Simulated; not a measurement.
Isolated molecules relaxed with PBE0-D4/def2-TZVP; ΔE leaves out vibrations. CCSD(T)/CBS adds triple-zeta CCSD(T) − MP2 to the extrapolated MP2 energy (def2 sets, frozen cores). This one scheme is used for every species. DFT in def2-TZVPP. B3LYP here is the variant with VWN-RPA as its local correlation; programs differ in this. HSE06 is defined as in plane-wave codes. For Se outer-core shells are correlated without core-valence functions, which leaves a few kJ/mol of doubt a bond. Scalar relativity is left out up to krypton. Each species was taken in one conformer, which may not be the lowest.

Consider the formal exchange of groups at a C–Si bond: `[SiH3]C[SiH2][SeH]` + `[NH2][AlH][OH]` → `[NH2][Al]([OH])[CH2][SiH3]` + `[SiH3][SeH]`.

`[SiH3]C[SiH2][SeH]`:

Cartesian coordinates in Å:
```
Si -1.567 -0.188 0.672
C 0.263 -0.609 0.684
Si 1.333 0.583 -0.271
Se 0.488 1.049 -2.342
H -2.194 -0.616 -0.603
H -2.254 -0.883 1.795
H -1.760 1.277 0.840
H 0.624 -0.623 1.720
H 0.399 -1.621 0.287
H 1.355 1.910 0.395
H 2.722 0.069 -0.391
H 0.591 -0.348 -2.787
```

`[NH2][AlH][OH]`:

Z-matrix (Å, degrees):
```
N
Al 1 1.760
H 1 1.006 2 124.4
H 1 1.007 2 125.1 3 -180.0
O 2 1.698 1 116.8 3 -180.0
H 2 1.579 1 120.8 3 -0.1
H 5 0.955 2 123.2 1 180.0
```

`[NH2][Al]([OH])[CH2][SiH3]`:

Z-matrix (Å, degrees):
```
C
Si 1 1.861
Al 1 1.941 2 114.2
H 1 1.097 2 108.1 3 -121.3
H 1 1.095 2 109.7 3 122.2
H 2 1.490 1 113.1 3 -178.5
H 2 1.490 1 110.7 3 -57.6
H 2 1.491 1 110.2 3 61.1
O 3 1.698 1 118.1 2 128.6
N 3 1.767 1 120.3 2 -51.0
H 9 0.955 3 124.8 1 -178.1
H 10 1.006 3 126.6 1 -179.3
H 10 1.007 3 123.4 1 2.1
```

`[SiH3][SeH]`:

Z-matrix (Å, degrees):
```
Si
Se 1 2.279
H 1 1.484 2 111.4
H 1 1.484 2 111.5 3 -122.1
H 1 1.483 2 104.9 3 119.0
H 2 1.469 1 93.0 3 60.4
```

**Question.** Is it downhill or uphill in electronic energy at CCSD(T)/CBS, and by how much? (Best estimate.)

**Answer.** The program gave: Downhill: ΔE = -0.03 eV.

**Question.** What do these levels give: B97M-V, B3LYP-D4, r2SCANh-D4, HSE06-D4, revPBE, r2SCAN, r2SCANh, BHLYP, RPA@PBE/def2-TZVPP, HF/def2-SVP, CCSD/def2-SVP, SCS-MP2/def2-QZVPP? (Estimate.)

**Answer.** The program gave: B97M-V 0.03, B3LYP-D4 -0.04, r2SCANh-D4 -0.06, HSE06-D4 -0.04, revPBE -0.10, r2SCAN -0.07, r2SCANh -0.07, BHLYP -0.09, RPA@PBE/def2-TZVPP -0.05, HF/def2-SVP -0.10, CCSD/def2-SVP -0.08, SCS-MP2/def2-QZVPP -0.03 eV.

Largest T1 diagnostic among the species: 0.011.

In def2-TZVPP, CCSD(T) changes the Hartree–Fock value by +0.03 eV (the triples alone add +0.01 eV) and MP2 changes it by +0.06 eV. The D4 term adds +0.06 eV with B3LYP and +0.03 eV with PBE0; it sums over pairs of atoms, weighted by their polarisabilities, and B3LYP, whose exchange is more repulsive, gets the larger term.

Wall-clock times of runs on species here (6 to 13 atoms): PBE0-D4/def2-TZVPP single point (4 runs), 1.4 to 4 s each on 2 to 4 threads; B3LYP-D4/def2-TZVPP single point (4 runs), 1.8 to 6.5 s each on 2 to 4 threads; CCSD(T)/def2-QZVPP single point, 4.5 s on one NVIDIA H100 GPU, with 2 threads; B97M-V/def2-TZVPP single point (4 runs), 3.2 to 11 s each on 2 to 4 threads; PBE0-D4/def2-TZVP relaxation (4 runs), 6.5 to 36 s each on 2 to 4 threads; PBE0-D4/def2-TZVP vibrational analysis (4 runs), 33 s to 3.4 min each on 2 to 4 threads. They ran on Arm Neoverse V1 or Intel Xeon Platinum 8581C (where recorded). Some hosts and some GPUs were shared, so the times are rough. The program was a development build.
